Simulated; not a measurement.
The mean radii <r> (bohr) of the occupied orbitals of an atom or ion are listed with their occupations. All-electron calculation, Dirac Kohn-Sham, BP86, spin-unpolarised, spherical densities, point nucleus. Program: a radial shooting solver on a logarithmic mesh with Libxc functionals.

| orbital | occ. | <r> |
|---|---|---|
| 1s1/2 | 2 | 0.009360 |
| 2s1/2 | 2 | 0.03848 |
| 2p1/2 | 2 | 0.02982 |
| 2p3/2 | 4 | 0.04370 |
| 3s1/2 | 2 | 0.1026 |
| 3p1/2 | 2 | 0.09505 |
| 3p3/2 | 4 | 0.1198 |
| 3d3/2 | 4 | 0.1020 |
| 3d5/2 | 6 | 0.1086 |
| 4s1/2 | 2 | 0.2206 |
| 4p1/2 | 2 | 0.2167 |
| 4p3/2 | 4 | 0.2616 |
| 4d3/2 | 4 | 0.2528 |
| 4d5/2 | 6 | 0.2644 |
| 4f5/2 | 6 | 0.2435 |
| 4f7/2 | 8 | 0.2489 |
| 5s1/2 | 2 | 0.4355 |
| 5p1/2 | 2 | 0.4431 |
| 5p3/2 | 4 | 0.5303 |
| 5d3/2 | 4 | 0.5585 |
| 5d5/2 | 6 | 0.5838 |
| 6s1/2 | 2 | 0.8808 |
| 6p1/2 | 2 | 0.9387 |
| 5f5/2 | 6 | 0.6670 |
| 5f7/2 | 8 | 0.6828 |
| 6p3/2 | 4 | 1.167 |
| 6d3/2 | 4 | 1.475 |
| 6d5/2 | 6 | 1.579 |
| 7s1/2 | 2 | 2.094 |
| 7d3/2 | 2 | 6.752 |

Name the element and its charge. Open shells, if any, fill j = l - 1/2 first.

Answer. Z = 114, flerovium, charge 0: Fl in [Rn] 5f14 6d10 7s2 7d2. The 1s radius gives Z: for a bare nucleus <r> = (2 gamma + 1)/(2Z) with gamma = sqrt(1 - (Z/c)^2), 0.009254 bohr for Z = 114, and screening makes it slightly larger (0.009360 here). The occupations add up to 114, and the charge is Z minus that.

Time and hardware: the calculation behind this took 0.35 s (wall time) on one thread (processor not recorded).
